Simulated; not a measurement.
Relaxations of different proposals for one formula. TlF2. Multiplicity 2 throughout.

Method: PBE/def2-TZVP with def2 ECPs, unrestricted.

```
      start                                                                       first stationary point         final structure  point group  ΔE (kcal/mol)
-  --------  -------------------------------------------------------------------------------------------  ----------------------  -----------  -------------
A  bent 120                                                                                      minimum  same bonds, bent, 138°          C2v            0.0
B  bent 150                                                                                      minimum  same bonds, bent, 138°          C2v            0.0
C   bent 90                                                                                      minimum  same bonds, bent, 138°          C2v            0.0
D    linear  saddle of order 2 (D∞h; linear; against the end: sorted bond angles differing by up to 42°)  same bonds, bent, 138°          C2v            0.0
```

A symmetric start tends to keep its symmetry and may stop on a saddle point; such points were followed down their imaginary modes. ΔE is the electronic energy of the final structure above the lowest one found. Bonds are judged by distance (1.2 times the sum of covalent radii, 1.32 for bridging hydrogen, 1.5 where pieces are held stiffly; atoms across a flat four-ring of two O, N, S or halogen bridges, and doubly bridged s-block atoms, are not joined). An optimiser finds the nearest stationary point, so a lower structure may exist.
Spin–orbit coupling is left out, which matters for heavy atoms.
